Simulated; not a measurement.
Isoelectronic series with 27 electrons, all held in the configuration [Ar] 3d7 4s2, which need not be the ground one along the series. All-electron calculation, scalar-relativistic Kohn-Sham, r2SCAN, spin-polarised, spherical densities, finite nucleus; open shells are filled with parallel spins first (spin-orbit coupling, left out, can overturn this in heavy ions); meta-GGA in the generalised Kohn-Sham scheme; Fermi nuclear charge, rms radius of each element as measured or else 0.836 A^(1/3) + 0.57 fm. Program: a radial shooting solver on a logarithmic mesh with Libxc functionals. Total energies (hartree) and mean radii <r> (bohr):

[
 {"ion": "Co", "E (hartree)": "-1393.44571", "4s down": "2.990", "4s up": "2.821"},
 {"ion": "Br8+", "E (hartree)": "-2579.84463", "4s down": "1.284", "4s up": "1.271"},
 {"ion": "Tc16+", "E (hartree)": "-4163.59841", "4s down": "0.8675", "4s up": "0.8628"},
 {"ion": "Sb24+", "E (hartree)": "-6158.29597", "4s down": "0.6579", "4s up": "0.6554"},
 {"ion": "Pr32+", "E (hartree)": "-8583.3198", "4s down": "0.5288", "4s up": "0.5272"},
 {"ion": "Ho40+", "E (hartree)": "-11464.1750", "4s down": "0.4402", "4s up": "0.4391"},
 {"ion": "Re48+", "E (hartree)": "-14834.2641", "4s down": "0.3751", "4s up": "0.3743"},
 {"ion": "Bi56+", "E (hartree)": "-18737.3694", "4s down": "0.3248", "4s up": "0.3241"},
 {"ion": "Pa64+", "E (hartree)": "-23231.7924", "4s down": "0.2844", "4s up": "0.2839"},
 {"ion": "Es72+", "E (hartree)": "-28397.3605", "4s down": "0.2509", "4s up": "0.2505"},
 {"ion": "Bh80+", "E (hartree)": "-34346.4645", "4s down": "0.2223", "4s up": "0.2220"},
 {"ion": "Mc88+", "E (hartree)": "-41241.7398", "4s down": "0.1973", "4s up": "0.1971"}
]

Cost: 12 timed runs behind this took 0.12 to 0.18 s of wall time each (median 0.14 s), on one thread (processor not recorded).
